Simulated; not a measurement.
All-electron atom: neutral chromium in [Ne] 3s2 3p4 3d7 4s1 (not the ground configuration). All-electron calculation, scalar-relativistic Kohn-Sham, PBE, spin-polarised, spherical densities, finite nucleus; open shells are filled with parallel spins first; Fermi nuclear charge, rms radius 3.6452 fm. Program: a radial shooting solver on a logarithmic mesh with Libxc functionals.

Normalised radial functions P(r) = r R(r), r in bohr:

r,4s up,4s down,3d down
0.005502,0.0336,0.0297,0.0000
0.007222,0.0421,0.0372,0.0000
0.009555,0.0522,0.0461,0.0001
0.01254,0.0631,0.0558,0.0002
0.01659,0.0746,0.0659,0.0004
0.02178,0.0844,0.0746,0.0008
0.02882,0.0904,0.0799,0.0018
0.03783,0.0883,0.0781,0.0038
0.04965,0.0739,0.0653,0.0078
0.0657,0.0414,0.0366,0.0160
0.08624,-0.0086,-0.0076,0.0312
0.1141,-0.0734,-0.0649,0.0598
0.1498,-0.1322,-0.1168,0.1075
0.1982,-0.1591,-0.1406,0.1854
0.2601,-0.1224,-0.1082,0.2942
0.3442,-0.0094,-0.0083,0.4362
0.4517,0.1400,0.1238,0.5838
0.5977,0.2527,0.2241,0.7112
0.7845,0.2351,0.2123,0.7737
1.038,0.0567,0.0616,0.7522
1.363,-0.2092,-0.1696,0.6624
1.803,-0.4616,-0.4009,0.5344
2.366,-0.5929,-0.5400,0.4060
3.131,-0.5736,-0.5554,0.2869
4.11,-0.4336,-0.4577,0.1902
5.438,-0.2505,-0.2989,0.1132
7.137,-0.1101,-0.1547,0.0607
9.443,-0.0320,-0.0574,0.0268
12.4,-0.0060,-0.0149,0.0095

4s up: eigenvalue -4.618 eV, 3 radial nodes at r = 0.0828, 0.350, 1.10 bohr, <r> = 3.25 bohr, 90 % of the charge inside 4.98 bohr. 4s down (empty): eigenvalue -3.181 eV, 3 radial nodes at r = 0.0828, 0.350, 1.12 bohr, <r> = 3.59 bohr, 90 % of the charge inside 5.60 bohr. 3d down: eigenvalue -1.416 eV, 0 radial nodes, <r> = 1.65 bohr, 90 % of the charge inside 3.15 bohr.

Cost: the calculation behind this needed 0.25 s (wall time) on one thread (processor not recorded).
